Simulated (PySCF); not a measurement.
# Identify the compound

An unknown has the formula C$_{5}$H$_{5}$FO$_{3}$. Its calculated NMR data are:

¹H NMR (600 MHz, computed): δ 5.79 (m, 1H), 5.65 (m, 1H), 3.76 (s, 3H).

¹³C{¹H} NMR (computed): δ 151.8 (C), 141.8 (C), 135.6 (CH), 132.6 (CH), 54.9 (CH3).

- shieldings: GIAO PBE0/pcSseg-1
- geometry from GFN2-xTB
- code: PySCF 2.14
- one conformer, isolated molecule, no relativistic terms, one averaged value for each set of equivalent atoms

Chemical shifts δ = σref − σ; TMS for ¹H, ¹³C, all at this level.

Question: Which candidate is it?
A. CO[C@H]1C=C(F)OC1=O
B. O=C1OC=C1COCF
C. COC1=C(F)OC=CO1
D. C=CO/C(F)=C\OC=O

Answer: C. 

The formula gives 3 degrees of unsaturation (1 ring in the answer). 5 carbon signals for 5 carbons: no two carbons are equivalent. Carbon types of the structure: 2 × C, 2 × CH, 1 × CH3, which accounts for all hydrogens. δC 151.8, 141.8, 135.6, 132.6: alkene carbon bearing oxygen. δC 54.9: methyl carbon bonded to O; the inductive effect lowers its shielding. δH 5.79, 5.65: hydrogen on an alkene carbon bearing oxygen; a vinylic proton, deshielded by the sp2 carbon and the C=C anisotropy. δH 3.76: hydrogen on a methyl carbon bonded to O; its carbon carries O, an electronegative neighbour.

The others: O=C1OC=C1COCF has carbons computed at 180.4, 170.1, 124.3, 108.8, 62.8, with a different DEPT pattern; C=CO/C(F)=C\OC=O would give 5 signals for carbon-bound and other non-exchanging H, not 3; CO[C@H]1C=C(F)OC1=O has carbons computed at 175.5, 171.7, 84.6, 83.0, 58.8.

Splittings by ¹⁹F in the carbon and heteronuclear signals aren't shown, as no couplings were computed. Shifts are as computed. Against solution values, carbons near 30 ppm lie about +3 ppm off and those near 130 ppm about +5 ppm. Of 1309 compounds with measured shifts, 239 miss one by over three times the rms of a fit or turn the order of signals round; such compounds aren't used in these exercises. Multiplicities follow the n + 1 count of equivalent neighbours, as no J values were calculated; m marks all less simple cases, F and P coupling included.

Cost: 4 timed runs behind this (PBE0/pcSseg-1 NMR shielding; inputs of 14 atoms) needed 23 to 57 s of wall time each, on one thread of AMD EPYC or AMD EPYC 9R14 (where recorded). Some hosts were shared with other jobs, which can slow a run.
